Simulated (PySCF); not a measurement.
C3H7O2, charge -1, singlet, at a GFN2-xTB geometry (a state made from the parent by changing its charge) (in this run its highest filled SCF level lies above zero, so its values depend strongly on the basis, on diffuse functions most of all); PySCF with CCSD(T)/STO-3G.

Here is a job for PySCF.
```python
from pyscf import gto, scf, cc

mol = gto.M(
    atom='''
C     1.977736    0.377320    0.065767
O     1.177883   -0.604949   -0.517433
C    -0.195462   -0.214792   -0.665832
C    -1.029956    0.046890    0.642368
O    -2.293632    0.244987    0.406115
H     1.893106    1.333914   -0.472780
H     1.719518    0.553920    1.116502
H     3.010689    0.022326    0.005997
H    -0.662249   -1.044708   -1.200936
H    -0.248754    0.683221   -1.301808
H    -0.793921   -0.852562    1.318700
H    -0.506309    0.927078    1.171055
''',
    basis='sto-3g',
    charge=-1,
    spin=0,
    verbose=4,
)

mf = scf.RHF(mol)
mf.kernel()

mycc = cc.CCSD(mf)
mycc.kernel()
et = mycc.ccsd_t()
print('E(CCSD(T)) = %.10f' % (mycc.e_tot + et))
```

What the program printed (banner, timings and long lists left out):

```
PySCF version 2.14.0

[INPUT] verbose = 4
[INPUT] num. atoms = 12
[INPUT] num. electrons = 42
[INPUT] charge = -1
[INPUT] spin (= nelec alpha-beta = 2S) = 0
[INPUT] symmetry False subgroup None
[INPUT] Mole.unit = angstrom
[INPUT] Symbol           X                Y                Z      unit          X                Y                Z       unit  Magmom
[INPUT]  1 C      1.977736000000   0.377320000000   0.065767000000 AA    3.737379386693   0.713031461321   0.124281618034 Bohr   0.0
[INPUT]  2 O      1.177883000000  -0.604949000000  -0.517433000000 AA    2.225876276781  -1.143187929330  -0.977806657812 Bohr   0.0
[INPUT]  3 C     -0.195462000000  -0.214792000000  -0.665832000000 AA   -0.369369647760  -0.405898053748  -1.258240124971 Bohr   0.0
[INPUT]  4 C     -1.029956000000   0.046890000000   0.642368000000 AA   -1.946334760353   0.088609257981   1.213899591185 Bohr   0.0
[INPUT]  5 O     -2.293632000000   0.244987000000   0.406115000000 AA   -4.334336310538   0.462958334079   0.767446125078 Bohr   0.0
[INPUT]  6 H      1.893106000000   1.333914000000  -0.472780000000 AA    3.577451864771   2.520732133723  -0.893424717172 Bohr   0.0
[INPUT]  7 H      1.719518000000   0.553920000000   1.116502000000 AA    3.249418086260   1.046757094919   2.109882997529 Bohr   0.0
[INPUT]  8 H      3.010689000000   0.022326000000   0.005997000000 AA    5.689377656241   0.042190025457   0.011332687569 Bohr   0.0
[INPUT]  9 H     -0.662249000000  -1.044708000000  -1.200936000000 AA   -1.251469236267  -1.974212000142  -2.269440133131 Bohr   0.0
[INPUT] 10 H     -0.248754000000   0.683221000000  -1.301808000000 AA   -0.470076932390   1.291100572551  -2.460060586768 Bohr   0.0
[INPUT] 11 H     -0.793921000000  -0.852562000000   1.318700000000 AA   -1.500293254541  -1.611108684211   2.491981840464 Bohr   0.0
[INPUT] 12 H     -0.506309000000   0.927078000000   1.171055000000 AA   -0.956785344402   1.751923516110   2.212973226803 Bohr   0.0

nuclear repulsion = 181.275809511066
number of shells = 22
number of NR pGTOs = 96
number of NR cGTOs = 32
basis = sto-3g
ecp = {}

******** <class 'pyscf.scf.hf.RHF'> ********
method = RHF
initial guess = minao
damping factor = 0
level_shift factor = 0
DIIS = <class 'pyscf.scf.diis.CDIIS'>
diis_start_cycle = 1
diis_space = 8
diis_damp = 0
SCF conv_tol = 1e-09
SCF conv_tol_grad = None
SCF max_cycles = 50
direct_scf = True
direct_scf_tol = 1e-13
Set gradient conv threshold to 3.16228e-05
Initial guess from minao.
init E= -264.48527563544
  HOMO = -0.223289750092576  LUMO = 0.338271573017247  gap/eV = 15.28086
cycle= 1 E= -263.520751071993  delta_E= 0.965  |g|= 0.686  |ddm|= 4.18
  HOMO = 0.303225256289276  LUMO = 0.736140393908393  gap/eV = 11.78022
cycle= 2 E= -263.687333588061  delta_E= -0.167  |g|= 0.24  |ddm|= 1.41
  HOMO = 0.143767490461947  LUMO = 0.764536862473023  gap/eV = 16.89200
cycle= 3 E= -263.706246371965  delta_E= -0.0189  |g|= 0.0555  |ddm|= 0.396
  HOMO = 0.125330856695525  LUMO = 0.753112003628665  gap/eV = 17.08280
cycle= 4 E= -263.707721897995  delta_E= -0.00148  |g|= 0.0142  |ddm|= 0.107
  HOMO = 0.125496209660218  LUMO = 0.755471816839833  gap/eV = 17.14251
cycle= 5 E= -263.707865734971  delta_E= -0.000144  |g|= 0.00396  |ddm|= 0.0397
  HOMO = 0.126650957952466  LUMO = 0.755793328546189  gap/eV = 17.11984
cycle= 6 E= -263.707876351751  delta_E= -1.06e-05  |g|= 0.000768  |ddm|= 0.0121
  HOMO = 0.126205992026563  LUMO = 0.755667457152275  gap/eV = 17.12852
cycle= 7 E= -263.707876707237  delta_E= -3.55e-07  |g|= 0.000105  |ddm|= 0.00221
  HOMO = 0.126210415560246  LUMO = 0.755680018444109  gap/eV = 17.12874
cycle= 8 E= -263.707876714552  delta_E= -7.32e-09  |g|= 1.85e-05  |ddm|= 0.000303
  HOMO = 0.126217804133019  LUMO = 0.755677645941796  gap/eV = 17.12847
cycle= 9 E= -263.707876714779  delta_E= -2.27e-10  |g|= 5.07e-06  |ddm|= 4.96e-05
  HOMO = 0.126218317463439  LUMO = 0.755678095340603  gap/eV = 17.12847
Extra cycle  E= -263.707876714794  delta_E= -1.52e-11  |g|= 2.12e-06  |ddm|= 1e-05
converged SCF energy = -263.707876714794

******** <class 'pyscf.cc.ccsd.CCSD'> ********
CC2 = 0
CCSD nocc = 21, nmo = 32
max_cycle = 50
direct = 0
conv_tol = 1e-07
conv_tol_normt = 1e-05
diis_space = 6
diis_start_cycle = 0
diis_start_energy_diff = 1e+09
Init t2, MP2 energy = -263.929384635843  E_corr(MP2) -0.221507921048299
Init E_corr(CCSD) = -0.22150792105031
cycle = 1  E_corr(CCSD) = -0.261391501295923  dE = -0.0398835802  norm(t1,t2) = 0.0726329
cycle = 2  E_corr(CCSD) = -0.277675250154437  dE = -0.0162837489  norm(t1,t2) = 0.0235193
cycle = 3  E_corr(CCSD) = -0.281918519447352  dE = -0.00424326929  norm(t1,t2) = 0.0123643
cycle = 4  E_corr(CCSD) = -0.285488151497751  dE = -0.00356963205  norm(t1,t2) = 0.00485716
cycle = 5  E_corr(CCSD) = -0.285415359242572  dE = 7.27922552e-05  norm(t1,t2) = 0.00136765
cycle = 6  E_corr(CCSD) = -0.28534570899107  dE = 6.96502515e-05  norm(t1,t2) = 0.00064585
cycle = 7  E_corr(CCSD) = -0.285337485321832  dE = 8.22366924e-06  norm(t1,t2) = 0.000147315
cycle = 8  E_corr(CCSD) = -0.285333728859742  dE = 3.75646209e-06  norm(t1,t2) = 8.01238e-05
cycle = 9  E_corr(CCSD) = -0.285332418271497  dE = 1.31058824e-06  norm(t1,t2) = 4.01273e-05
cycle = 10  E_corr(CCSD) = -0.285332928648784  dE = -5.10377287e-07  norm(t1,t2) = 1.30755e-05
cycle = 11  E_corr(CCSD) = -0.28533352390074  dE = -5.95251956e-07  norm(t1,t2) = 6.51352e-06
cycle = 12  E_corr(CCSD) = -0.28533398620695  dE = -4.62306209e-07  norm(t1,t2) = 2.77933e-06
cycle = 13  E_corr(CCSD) = -0.285334207419478  dE = -2.21212528e-07  norm(t1,t2) = 1.4544e-06
cycle = 14  E_corr(CCSD) = -0.285334275790211  dE = -6.83707326e-08  norm(t1,t2) = 5.99179e-07
CCSD converged
E(CCSD) = -263.9932109905847  E_corr = -0.2853342757902106
CCSD(T) correction = -0.00601434988293566
E(CCSD(T)) = -263.9992253405
```
